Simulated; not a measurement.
Isolated molecules relaxed with PBE0-D4/def2-TZVP; ΔE leaves out vibrations. CCSD(T)/CBS is the MP2 limit (def2-TZVPP, def2-QZVPP) plus CCSD(T) − MP2 in def2-TZVPP, frozen cores. Functionals use def2-TZVPP. B3LYP here is the variant with VWN-RPA as its local correlation; programs differ in this. One conformer a species, not always the lowest.

Reaction (ligand exchange at the Si–C bond): `[SiH3]C([SiH3])(Cl)Cl` + `O[SiH2][SiH3]` → `[SiH3]O[SiH2][SiH3]` + `[SiH3]C(Cl)Cl`

`[SiH3]C([SiH3])(Cl)Cl`:

Cartesian coordinates in Å:
```
Si -1.398 0.580 0.637
C 0.133 -0.520 0.420
Si 1.272 -0.087 -1.035
Cl 1.103 -0.397 1.920
Cl -0.439 -2.199 0.176
H -2.157 0.092 1.812
H -0.939 1.976 0.842
H -2.213 0.487 -0.599
H 0.481 -0.187 -2.286
H 2.401 -1.046 -1.042
H 1.755 1.303 -0.845
```

`O[SiH2][SiH3]`:

```xyz
9

O     1.737   -0.716   -0.872
Si    0.767    0.542   -0.412
Si   -1.281   -0.185    0.476
H     1.983   -1.355   -0.201
H     1.442    1.405    0.602
H     0.549    1.343   -1.642
H    -2.088    0.985    0.920
H    -1.044   -1.064    1.656
H    -2.065   -0.955   -0.527
```

`[SiH3]O[SiH2][SiH3]`:

Cartesian coordinates in Å:
```
Si -1.707 -1.073 0.834
O -0.464 -1.278 -0.206
Si 0.859 -0.588 -0.890
Si 1.146 1.631 -0.183
H -1.677 0.307 1.392
H -2.988 -1.284 0.115
H -1.592 -2.054 1.941
H 0.706 -0.631 -2.369
H 2.058 -1.392 -0.527
H 1.333 1.703 1.291
H -0.030 2.466 -0.553
H 2.356 2.193 -0.845
```

`[SiH3]C(Cl)Cl`:

```xyz
8

Si   -0.102    0.055   -0.973
C     0.233   -0.004    0.893
Cl    0.058   -1.674    1.471
Cl   -0.884    1.097    1.728
H     0.087    1.453   -1.436
H     0.865   -0.845   -1.649
H    -1.494   -0.395   -1.196
H     1.238    0.313    1.162
```

Task: Is it downhill or uphill in electronic energy at CCSD(T)/CBS, and by how much? (Estimate.)

Result: Computed: Downhill: ΔE = -106.4 kJ/mol.

Task: What do these levels give: PBE-D4, ωB97X-V, ωB97M-V, PBE, r2SCAN, PBE0, B3LYP, SCS-MP2/def2-TZVPP, CCSD(T)/def2-TZVPP, HF/CBS(def2), MP2/CBS(def2), CCSD/CBS(def2)? (Estimate.)

Result: The calculation gave: PBE-D4 -92.1, ωB97X-V -108.8, ωB97M-V -105.7, PBE -95.9, r2SCAN -106.0, PBE0 -103.5, B3LYP -117.0, SCS-MP2/def2-TZVPP -112.3, CCSD(T)/def2-TZVPP -107.2, HF/CBS(def2) -143.0, MP2/CBS(def2) -104.3, CCSD/CBS(def2) -112.3 kJ/mol.

Largest T1 diagnostic among the species: 0.012.

From PBE to PBE0 (25 % exact exchange), in def2-TZVPP and without D4, ΔE moves by −7.6 kJ/mol. The D4 term adds +6.5 kJ/mol with B3LYP and +3.2 kJ/mol with PBE0; it sums over pairs of atoms, weighted by their polarisabilities, and B3LYP, whose exchange is more repulsive, gets the larger term. In def2-TZVPP, CCSD(T) changes the Hartree–Fock value by +33.5 kJ/mol (the triples alone add +5.9 kJ/mol) and MP2 changes it by +35.6 kJ/mol.

Wall-clock times of runs on species here (8 to 12 atoms): PBE-D4/def2-TZVPP single point (4 runs), 2 to 3.4 s each; B97M-V/def2-TZVPP single point (3 runs), 5.5 to 7.5 s each; wB97X-V/def2-TZVPP single point (4 runs), 6.5 to 12 s each; MP2/def2-QZVPP single point (4 runs), 11 to 32 s each; PBE0-D4/def2-TZVP relaxation (4 runs), 19 s to 3.1 min each; PBE0-D4/def2-TZVP vibrational analysis (3 runs), 80 s to 2.3 min each. They ran on 2 to 4 threads of various AMD EPYC, Arm Neoverse and Intel Xeon processors (where recorded). Some hosts were shared, so the times are rough. The program was a development build.
